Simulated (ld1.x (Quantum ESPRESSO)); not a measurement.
## Cm (Z = 96): variants of one ultrasoft potential

Base potential:

* Element: curium
* Generator: ld1.x (Quantum ESPRESSO) 7.5
* Type: ultrasoft
* Functional: LDA (PZ)
* Relativity: scalar-relativistic
* Frozen core: [Xe] 4f14 5d10 5f7
* Valence charge: 11
* Reference configuration: 6s2 6p6 6d1 7s2 7p0
* Partial waves: 6s (bound): rcut 1.70, rcutus 1.90 bohr; 7s (bound): rcut 1.70, rcutus 1.90 bohr; 6p (bound): rcut 2.20, rcutus 2.45 bohr; 7p (bound, empty): rcut 2.20, rcutus 2.45 bohr; 6d (bound): rcut 2.95, rcutus 3.80 bohr; 6d channel at 0.75 Ry: rcut 2.95, rcutus 3.80 bohr
* Local potential: all-electron potential smoothed inside 3.40 bohr (lloc = -1)
* Core correction: Bessel-smoothed model core inside 1.30 bohr
* Augmentation charge: built from norm-conserving waves at rcut, not smoothed further

Cutoffs, loose and tight: the cutoffs (Ry, on a coarse ladder) from which the occupation-weighted sum of valence levels, in a spherical-Bessel basis at the reference potential, stays within 10 and 1 mRy of its value at 400 Ry. They do not see the model core or the augmentation charge, which bear on the density cutoff. Test errors are all-electron minus pseudo excitation energies from the reference, over the configurations 6s2 6p6 6d1 7s1 7p0; 6s2 6p6 6d1 7s0 7p0; 6s2 6p6 6d0 7s0 7p0; 6s2 6p5 6d1 7s2 7p0; 6s2 6p6 6d1 7s1.5 7p0; 6s2 6p6 6d1.5 7s1.5 7p0; 6s1 6p6 6d1 7s2 7p0 (two spin-polarised tests are not counted in the largest error). A dash means not determined; rows that change the core or the reference have their own tests.

Cutoffs are not given where the Bessel-basis levels miss the radial ones by over 6 mRy, ghosts where they miss by over 20 mRy; a channel whose overlap is not positive is not tested.

```csv
change,outcome,bound ghosts,largest test error (meV)
base,"generated, misses its reference levels by 1.30 eV",not determined,-2446
functional PBE,"generated, misses its reference levels by 1.36 eV",not determined,-2515
reference 6s2 6p6 6d1.5 7s1.5 7p0,"generated, misses its reference levels by 0.96 eV",not determined,+1432 over the solved tests; test run stopped at test 7 of 9 (negative rho)
local potential all-electron potential smoothed inside 3.00 bohr (lloc = -2),"generated, misses its reference levels by 1.29 eV",not determined,-2368
```

**Question.** What comes out with this change to the base: all radii but the core radius scaled by about 0.92 (s 1.74, p 2.24, d 3.48 bohr, rcut 1.56/2.02/2.70); local potential all-electron potential smoothed inside 3.10 bohr (lloc = -1)?

**Answer.** outcome: failed: chargeps: negative rho. Cause: the spherical valence density built from the smooth waves and the augmentation charge turned negative at some radius.

**Question.** What comes out with this change to the base: waves 6p (bound): rcut 1.66, rcutus 1.76 bohr; 7p (bound): rcut 1.66, rcutus 1.76 bohr?

**Answer.** outcome: generated, misses its reference levels by 1.26 eV; bound ghosts: not determined; largest test error (meV): -2182.

**Question.** What comes out with this change to the base: core [Xe] 4f14 5d10, valence charge 18; reference 5f7 6s2 6p6 6d1 7s1.5 7p0.5; waves now 6s (bound): rcut 1.70, rcutus 1.95 bohr; 7s (bound): rcut 1.70, rcutus 1.95 bohr; 6p (bound): rcut 2.40, rcutus 2.70 bohr; 7p (bound): rcut 2.40, rcutus 2.70 bohr; 6d (bound): rcut 3.20, rcutus 3.50 bohr; 6d channel at 0.75 Ry: rcut 3.20, rcutus 3.50 bohr; 5f (bound): rcut 0.85, rcutus 1.20 bohr; 5f channel at 1.1 Ry: rcut 0.85, rcutus 1.20 bohr; local potential all-electron potential smoothed inside 3.45 bohr (lloc = -1); core correction a·sin(br)/r model core inside 0.65 bohr?

**Answer.** outcome: generated, misses its reference levels by 2.74 eV; bound ghosts: not determined; largest test error (meV): -3652 over the solved tests; 1 of 9 tests not solved or not reliable.

Run times: 7 timed runs behind this (1 unconverged or failed) lasted 1 to 6.6 s of wall time each (median 3.5 s), on one thread (processor not recorded).
